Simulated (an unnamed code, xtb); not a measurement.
## Two structures of CH3Cl2CuSi

Structure I is `C[Si](Cl)(Cl)[Cu]`, a singlet and structure II is a singlet given by its coordinates. Both are isolated molecules in the gas phase, relaxed with PBE-D3(BJ)/def2-SVP.

I (Å):

```xyz
8

C    -1.1489   -0.3145    0.3106
Cl   -0.2780   -1.5368   -2.5038
Cl   -3.3775   -1.9832   -1.2458
Cu   -0.6909   -3.7770    0.2105
Si   -1.3405   -1.8806   -0.7172
H    -1.7399   -0.3950    1.2449
H    -1.5112    0.5582   -0.2701
H    -0.0833   -0.1556    0.5711
```

II (Å):

```xyz
8

C     0.5230    1.0170   -1.1248
Cl   -2.2437   -0.1077    0.0886
Cl    0.5038   -2.0784   -0.2255
Cu    0.9428    1.3116    0.6970
Si   -0.5493   -0.4850   -1.0793
H    -0.0137    1.9027   -1.5277
H     1.4601    0.8456   -1.6967
H    -1.0709   -1.0047   -2.3871
```

Close contacts (Å): C1–Cu4 1.89, C1–Si5 1.85, Cl2–Si5 2.09, Cl3–Si5 2.09, Cu4–Si5 2.93, C1–H6 1.11, C1–H7 1.11, Si5–H8 1.50.

Question: Estimate E(II) − E(I) at the level CCSD(T)/def2-SVP + ΔMP2/def2-TZVPP.

Answer: Calculated at CCSD(T)/def2-SVP + ΔMP2/def2-TZVPP: E(II) − E(I) = +47.7 kJ/mol, so structure I lies lower.

The same difference at several levels:

```tsv
level	geometry	E(II) − E(I) (kJ/mol)	departure from the last row (kJ/mol)	job, with rough time for the two
PBE-D3(BJ)/def2-SVP	PBE-D3(BJ)/def2-SVP	+57.9	+10.2	optimisation, 35 s
HF/def2-SVP	PBE-D3(BJ)/def2-SVP	+47.4	−0.3	part of the CCSD(T) run
MP2/def2-SVP	PBE-D3(BJ)/def2-SVP	+42.5	−5.1	part of the CCSD(T) run
CCSD(T)/def2-SVP	PBE-D3(BJ)/def2-SVP	+50.7	+3.0	single point
CCSD(T)/def2-SVP + ΔMP2/def2-TZVPP	PBE-D3(BJ)/def2-SVP	+47.7		single point, 62 s
```

The levels shown agree on the order. The largest departure from CCSD(T)/def2-SVP + ΔMP2/def2-TZVPP is that of PBE-D3(BJ)/def2-SVP, 10.2 kJ/mol. Levels run at GFN2-xTB geometries aren't shown. The last row adds to CCSD(T) the change of the MP2 difference between the two basis sets, here −3.0 kJ/mol.

With harmonic frequencies from PBE-D3(BJ)/def2-SVP (ideal gas, rigid rotor, one conformer each, 298.15 K, 1 atm): on the last row, ΔE + ΔZPE = +40.2 kJ/mol. A mode under 50 cm⁻¹ makes harmonic enthalpies and free energies unreliable, so none is given.

The T1 diagnostic of structures I and II is large, so the coupled-cluster value is less sure. The correlated steps freeze 21 core orbitals; the last core shell of Cu is correlated, in a basis made for valence electrons. Programs: unnamed code; the last row on 2 threads of Arm Neoverse V1 on a shared host.

Time and hardware: 14 timed runs behind this (inputs of 8 atoms), on 2 threads of Arm Neoverse V1. The machines were shared, so the times are rough. The unnamed code was a development build.
